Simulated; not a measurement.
Compare A (`O/C=C(\O)[SiH2]Cl`) with its isomer B (`O=COC[SiH2]Cl`).

Program: an electronic-structure code. Geometries: PBE0-D4/def2-TZVP. ΔE: electronic, gas phase. CCSD(T)/CBS adds triple-zeta CCSD(T) − MP2 to the extrapolated MP2 energy (def2 sets, frozen cores). DFT in def2-TZVPP. B3LYP here is the variant with VWN-RPA as its local correlation; programs differ in this. One conformer a species, not always the lowest.

**Question.** Which is lower in electronic energy at CCSD(T)/CBS, and by how much? (Best estimate.)

**Answer.** Computed: B, by 9.1 kcal/mol.

**Question.** Give E(B) − E(A) in kcal/mol with ωB97M-V, PBE0-D4, B3LYP, CCSD/def2-TZVPP, B2PLYP, PBE-D4, B3LYP-D4. (Best estimate.)

**Answer.** Computed: ωB97M-V -10.6, PBE0-D4 -9.6, B3LYP -11.1, CCSD/def2-TZVPP -11.2, B2PLYP -11.6, PBE-D4 -9.9, B3LYP-D4 -10.9. None reverses the order clearly.

Largest T1 diagnostic: 0.014.

In def2-TZVPP, CCSD(T) changes the Hartree–Fock value by +3.4 kcal/mol (the triples alone add +0.2 kcal/mol) and MP2 changes it by +3.8 kcal/mol.

Wall-clock times of runs on species here (11 atoms): PBE-D4/def2-TZVPP single point (2 runs), 3.1 to 3.3 s each; CCSD(T)/def2-TZVPP single point (2 runs), 5.2 to 5.5 min each. They ran on 4 threads of Arm Neoverse V1. The hosts were shared, so the times are rough. The program was a development build.
